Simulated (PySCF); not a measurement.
A PySCF script (with the pyscf-properties extension) for the NMR shieldings of SMILES FC1=C[P@H](=[Se])C(F)=C1, C4H3F2PSe, on a GFN2-xTB geometry:

```python
import basis_set_exchange as bse
import numpy as np
from pyscf import gto, dft
from pyscf.prop import nmr

atoms = """
F     2.367766   -0.602153   -1.058935
C     1.185505   -0.335722   -0.508324
C     0.167766   -1.212280   -0.475081
P    -1.270944   -0.402912    0.251117
Se   -2.987428   -0.196347   -0.887144
C    -0.253800    1.085139    0.601369
F    -0.733451    2.156043    1.218345
C     0.981862    0.964353    0.099050
H     0.174195   -2.192923   -0.916648
H    -1.383370   -0.971504    1.528548
H     1.757324    1.710977    0.121739
"""
names = dict.fromkeys(["F", "C", "P", "Se", "H"], "pcSseg-1")
basis = {el: gto.basis.parse(bse.get_basis(n, elements=[el], fmt="nwchem")) for el, n in names.items()}
mol = gto.M(atom=atoms, basis=basis, charge=0, verbose=0)
mf = dft.RKS(mol, xc="PBE0")
mf.grids.level = 2
mf.grids.alignment = dft.numint.BLKSIZE   # the property module wants whole blocks of grid points
mf.conv_tol = 1e-9
mf.kernel()

calc = nmr.RKS(mf)   # GIAO
C = mf.mo_coeff
Co = C[:, mf.mo_occ > 0]
resp = mf.gen_response(singlet=True, hermi=2)
def vind(x):   # induced exchange potential for any number of trial vectors
    d = np.einsum("pi,xij,qj->xpq", C, 2 * x.reshape(-1, C.shape[1], Co.shape[1]), Co, optimize=True)
    return np.einsum("xpq,pi,qj->xij", resp(d - d.transpose(0, 2, 1)), C, Co, optimize=True).ravel()
mo1, _ = nmr.rhf.solve_mo1(calc, with_cphf=vind)
sigma = calc.kernel(mo1)
for i, s in enumerate(sigma):   # ppm
    w = np.linalg.eigvalsh((s + s.T) / 2)
    print("%2d %-2s iso %8.1f  s11 %8.1f  s22 %8.1f  s33 %8.1f" % (i, mol.atom_pure_symbol(i), w.mean(), *w))
```

Q: What are the results?

A: 
```
 0 F  iso    260.8  s11    157.4  s22    256.1  s33    369.1
 1 C  iso     10.2  s11    -87.2  s22     47.6  s33     70.2
 2 C  iso     86.4  s11      6.3  s22    111.6  s33    141.2
 3 P  iso    328.5  s11    199.7  s22    300.0  s33    485.9
 4 Se iso   2370.2  s11   2024.1  s22   2432.0  s33   2654.6
 5 C  iso      4.9  s11    -84.7  s22     28.1  s33     71.2
 6 F  iso    283.7  s11    176.0  s22    237.2  s33    437.8
 7 C  iso     68.9  s11    -22.1  s22     86.6  s33    142.1
 8 H  iso     26.6  s11     23.8  s22     27.2  s33     28.7
 9 H  iso     23.7  s11     18.5  s22     19.4  s33     33.4
10 H  iso     25.5  s11     23.4  s22     24.4  s33     28.6
```

These numbers come from an equivalent density-fitted implementation of the same equations, which agrees with the script to about 0.01 ppm for H and up to a few tenths of a ppm for heavy atoms, so last digits may differ.

Relativistic effects, spin–orbit coupling among them, are left out; they matter for Se and for the light atoms bonded to it.

Size and cost of the density-fitted run: 182 basis functions, 36 s wall time on 1 thread of an Arm Neoverse V1, shared host; peak memory 0.83 GiB.
